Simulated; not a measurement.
Reaction (formal exchange of groups at a B–C bond): `CCB(O)O` + `FCI` → `OB(O)CI` + `CCF`

Computed with an electronic-structure code on PBE0-D4/def2-TZVP structures; ΔE is electronic, products minus reactants. CCSD(T)/CBS adds triple-zeta CCSD(T) − MP2 to the extrapolated MP2 energy (def2 sets, frozen cores). DFT in def2-TZVPP. Elements past krypton have def2 core potentials. For I outer-core shells are correlated without core-valence functions, which leaves a few kJ/mol of doubt a bond. One conformer a species, not always the lowest.

```
             level  ΔE (eV)
        r2SCANh-D4    -0.16
         CAM-B3LYP    -0.18
      MP2/def2-SVP    -0.23
SCS-MP2/def2-TZVPP    -0.24
```

Problem. What does CCSD(T)/CBS give? (Best estimate.)

Solution. Computed: -0.22 eV. The listed levels differ from it by 0.06, 0.04, -0.01, -0.02 eV.

Largest T1 diagnostic among the species: 0.011.

From BLYP to BHLYP (50 % exact exchange), in def2-TZVPP and without D4, ΔE moves by −0.06 eV. In def2-TZVPP, CCSD(T) changes the Hartree–Fock value by +0.07 eV (the triples alone add +0.01 eV) and MP2 changes it by +0.06 eV. Leaving LDA and LC-ωPBE aside and taking each functional with its dispersion term where it has one, the values, not all of them listed here, spread over 0.11 eV, from BHLYP-D4 to PBE-D4. LDA lies +0.04 eV from PBE without D4.

CCSD(T)/CBS has its own doubt, a few kJ/mol and more with outer-core shells, so smaller differences from it don't rank the levels.

Wall-clock times of runs on species here (5 to 12 atoms): PBE-D4/def2-TZVPP single point (4 runs), 0.75 to 4.8 s each; r2SCANh-D4/def2-TZVPP single point (4 runs), 1.1 to 7 s each; CCSD(T)/def2-SVP single point (4 runs), 0.75 to 9.6 s each; PBE0-D4/def2-TZVP vibrational analysis (4 runs), 12 s to 4.5 min each. They ran on 2 to 4 threads of Intel Xeon at 2.5 GHz or virtual AMD Turin (where recorded). Some hosts were shared with other jobs. The program was a development build.
